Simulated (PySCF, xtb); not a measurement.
Ga2(mu-H)2(F)4 (F₄Ga₂H₂), SMILES [F][GaH][F].[F][GaH][F] (of the two monomers; the molecule is their bridged dimer), neutral, multiplicity 1.

Harmonic wavenumbers (cm⁻¹) from GFN2-xTB (xtb 6.7.1) at its own minimum, in rising order: 49, 56, 85, 94, 143, 148, 154, 255, 285, 317, 391, 397, 456, 458, 492, 494, 1972, 1974.

Problem. What does PBE-D3(BJ)/def2-SVP in PySCF give at its own minimum? (An estimate is asked for; the answer gives what the named calculation found.)

Solution. 48, 112, 129, 178, 233, 240, 322, 415, 456, 484, 527, 529, 544, 548, 695, 695, 2041, 2042. Paired by order, the mean absolute difference is 112 cm⁻¹ and the zero-point energies are 11.7 and 14.6 kcal/mol.
